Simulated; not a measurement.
An input meant for InCp* (C₁₀H₁₅In) (charge 0, singlet).

```yaml
crystal:
  periodic: [false, false, false]
  atoms:
    - {symbol: In, position_ang: [-0.020170, -0.012577, -4.641828]}
    - {symbol: C, position_ang: [-3.894458, -3.355838, 0.214444]}
    - {symbol: C, position_ang: [-1.753616, -1.510779, -0.045148]}
    - {symbol: C, position_ang: [0.895540, -2.135290, -0.055212]}
    - {symbol: C, position_ang: [1.984658, -4.744627, 0.190812]}
    - {symbol: C, position_ang: [2.307714, 0.191501, -0.069688]}
    - {symbol: C, position_ang: [5.126680, 0.431693, 0.157618]}
    - {symbol: C, position_ang: [0.530801, 2.253953, -0.067566]}
    - {symbol: C, position_ang: [1.185168, 5.006136, 0.162919]}
    - {symbol: C, position_ang: [-1.979297, 1.201575, -0.051620]}
    - {symbol: C, position_ang: [-4.398159, 2.665035, 0.198657]}
    - {symbol: H, position_ang: [-4.339448, -3.736638, 2.235074]}
    - {symbol: H, position_ang: [-3.452295, -5.205718, -0.663229]}
    - {symbol: H, position_ang: [-5.657965, -2.647677, -0.666799]}
    - {symbol: H, position_ang: [3.904861, -4.877097, -0.634941]}
    - {symbol: H, position_ang: [0.795795, -6.190439, -0.750219]}
    - {symbol: H, position_ang: [2.151141, -5.320050, 2.207382]}
    - {symbol: H, position_ang: [5.847384, 2.168635, -0.765439]}
    - {symbol: H, position_ang: [5.730691, 0.522527, 2.170651]}
    - {symbol: H, position_ang: [6.128634, -1.195761, -0.699608]}
    - {symbol: H, position_ang: [3.007875, 5.464099, -0.762532]}
    - {symbol: H, position_ang: [1.367700, 5.586717, 2.176631]}
    - {symbol: H, position_ang: [-0.278131, 6.238745, -0.689577]}
    - {symbol: H, position_ang: [-4.250963, 4.578987, -0.639185]}
    - {symbol: H, position_ang: [-4.932081, 2.926517, 2.216570]}
    - {symbol: H, position_ang: [-6.008020, 1.696352, -0.728184]}
basis:
  gaussian: {orbitals: def2-mTZVPP}
hamiltonian: {xc: {name: B2GP-PLYP}}
```

```sh
$ dft run in.yaml --threads 2 --pin off --events-out ev --progress --plain --max-ram 22528MiB --backend cuda --devices 0, --max-vram 18GiB
```

Shortened log:

```
Functional definition: B2GP-PLYP
2870 factors; integrals over basis functions are off by at most 7.0e-4 eV
mean field evaluation 1: about -15627.9538 eV, gradient 3.1e1 eV
mean field evaluation 2: about -15628.0554 eV, gradient 3.1e1 eV
mean field evaluation 4: about -15630.0061 eV, gradient 3.1e1 eV
mean field evaluation 8: about -15634.0987 eV, gradient 1.6e0 eV
mean field evaluation 16: about -15634.1160 eV, gradient 1.1e-1 eV
mean field evaluation 32: about -15634.5587 eV, gradient 2.7e-1 eV
mean field evaluation 64: about -15634.5596 eV, gradient 1.9e-6 eV
mean field evaluation 96: about -15634.5603 eV, gradient 2.2e-2 eV
mean field evaluation 128: about -15634.5592 eV, gradient 6.0e-2 eV
mean field evaluation 160: about -15634.5546 eV, gradient 2.2e-6 eV
mean field evaluation 192: about -15627.4218 eV, gradient 1.9e1 eV
mean field evaluation 224: about -15634.5597 eV, gradient 1.4e-5 eV
mean field evaluation 256: about -15634.5593 eV, gradient 6.6e-2 eV
mean field evaluation 288: about -15634.5603 eV, gradient 2.6e-2 eV
mean field -15634.56059605 eV, -574.5595044191 hartree, gradient 3.0e-6 eV, S^2 0.000000; 10 other end points of the search recorded, 0 dependent functions left out; unrestricted orbitals would lower it
14 core orbitals not correlated: weight in the atoms' cores, before any rotation towards them, 1.000 or more for the frozen orbitals, at most 0.000 for the correlated occupied ones
reference -15634.56091399 eV, -574.5595161030 hartree; 34, 34 occupied and 253, 253 virtual orbitals, 2870 factors
second order -74.46011681 eV of doubles, -0.00000000 eV of singles
Total energy: -15661.36655604 eV, -575.5446052788 hartree
```

Question: Something in this input is off. What?

Answer: The coordinates are in bohr but typed as ångström. The calculation finished and met its thresholds. The result belongs to that input, not to the species as meant. The restricted singlet is unstable: a solution with broken spin symmetry lies lower.

Run time: the run behind this (26 atoms in its input) took 32 s on one NVIDIA H100 GPU, with 2 threads of AMD EPYC 7R13. The host and GPU were shared, and the program was a development build.
